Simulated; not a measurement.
Total energies of ZrCp2(SeMe)2 (C12H16Se2Zr) from the program at PBE0-D4/def2-TZVP, gas phase (1 Eh = 27.2114 eV = 2625.5 kJ/mol). The reference geometry is relaxed at PBE-D4/def2-SVP.

```xyz
31

Zr   -0.258   -0.051   -0.434
C    -0.358    0.468   -2.911
C    -1.618    0.813   -2.336
C    -2.249   -0.395   -1.906
C    -1.373   -1.481   -2.201
C    -0.202   -0.945   -2.820
H     0.358    1.169   -3.357
H    -2.033    1.826   -2.262
H    -3.242   -0.476   -1.448
H    -1.565   -2.540   -1.994
H     0.668   -1.519   -3.160
C     0.007    0.473    2.029
C    -0.948   -0.584    1.948
C    -2.096   -0.088    1.271
C    -1.862    1.290    0.955
C    -0.569    1.636    1.430
H     1.000    0.409    2.489
H    -0.822   -1.605    2.325
H    -3.010   -0.657    1.061
H    -2.563    1.966    0.449
H    -0.096    2.620    1.339
Se    0.932   -2.392   -0.176
C     1.967   -2.335    1.505
H     2.676   -1.487    1.488
H     2.537   -3.280    1.572
H     1.307   -2.254    2.390
Se    1.791    1.528   -0.979
C     2.755    1.910    0.704
H     2.140    2.515    1.398
H     3.658    2.490    0.434
H     3.069    0.973    1.201
```

```csv
state,geometry,energy (Eh)
charge 0 singlet,reference,-5316.29333
charge 1 doublet,reference,-5316.03729
charge -1 doublet,reference,-5316.30736
charge -1 doublet,relaxed at PBE-D4/def2-SVP,-5316.31749
charge 0 triplet,relaxed at PBE-D4/def2-SVP,-5316.22997
free Zr atom (triplet),–,-46.88229
free C atom (triplet),–,-37.80537
free H atom (doublet),–,-0.50104
free Se atom (triplet),–,-2401.20505
```

In the def2 sets Zr takes a core potential; there is no spin–orbit coupling. Single mean-field runs in def2-TZVP are fitted with def2-universal-jkfit.

(1) Work out the vertical ionisation energy to the doublet.

(2) Work out the vertical electron affinity, to the doublet.

(3) Give the fundamental gap IE − EA, the Mulliken electronegativity (IE + EA)/2 and the hardness (IE − EA)/2.

(4) How much does the charge -1 doublet relax, and what is the adiabatic electron affinity?

(5) Which of the charge 0 states is lowest, and how far above it are the others?

(6) What is the binding energy per atom against free atoms?

(1) E(charge 1 doublet) − E(charge 0 singlet) = -5316.03729 − (-5316.29333) = 0.25604 Eh = 6.97 eV. For comparison, −ε of the highest occupied level is 5.51 eV at this level, 1.46 eV less.

(2) E(charge 0 singlet) − E(charge -1 doublet) = -5316.29333 − (-5316.30736) = 0.01403 Eh = 0.38 eV. The basis lacks diffuse functions, which makes affinities too small.

(3) From the values in Eh: IE − EA = 0.25604 − 0.01403 = 0.24201 Eh = 6.59 eV; (IE + EA)/2 = 3.67 eV; (IE − EA)/2 = 3.29 eV. The HOMO–LUMO gap of the same run is 3.99 eV, 2.60 eV smaller than the fundamental gap.

(4) Relaxation: -5316.30736 − (-5316.31749) = 0.01013 Eh = 0.28 eV. Adiabatic electron affinity: 0.02416 Eh = 0.66 eV, without zero-point energy. 

(5) The singlet. triplet: -5316.22997 − (-5316.29333) = 0.06336 Eh = 166.4 kJ/mol.

(6) Atoms: 1 × (-46.88229) + 12 × (-37.80537) + 16 × (-0.50104) + 2 × (-2401.20505) = -5310.97347 Eh. Binding: -5310.97347 − (-5316.29333) = 5.31986 Eh = 144.76 eV, or 4.67 eV for each of 31 atoms (no zero-point energy, no counterpoise term).

At PBE0-D4/def2-TZVP the highest occupied level of the charge -1 doublet lies above zero (up to 0.89 eV). By energy differences its removal costs 0.38 eV (vertical, to the charge 0 singlet, at PBE0-D4/def2-TZVP); self-interaction error and the lack of diffuse functions both raise the level. At PBE0-D4/def2-TZVP the highest occupied level of the relaxed charge -1 doublet lies above zero (up to 0.21 eV). By energy differences its removal costs 0.66 eV (each at its own geometry, to the charge 0 singlet, at PBE0-D4/def2-TZVP); self-interaction error and the lack of diffuse functions both raise the level.

Run times: 5 timed runs behind this (PBE0-D4/def2-TZVP single point; inputs of 31 atoms) took 16 to 32 s of wall time each (median 25 s), on one NVIDIA H100 GPU, with 2 threads of AMD EPYC 7R13. Launch command: `dft run in.yaml --threads 2 --pin off --events-out ev --progress --plain --max-ram 32768MiB --backend cuda --devices 0, --max-vram 18GiB`. The hosts and some GPUs were shared with other jobs. The program was a development build.
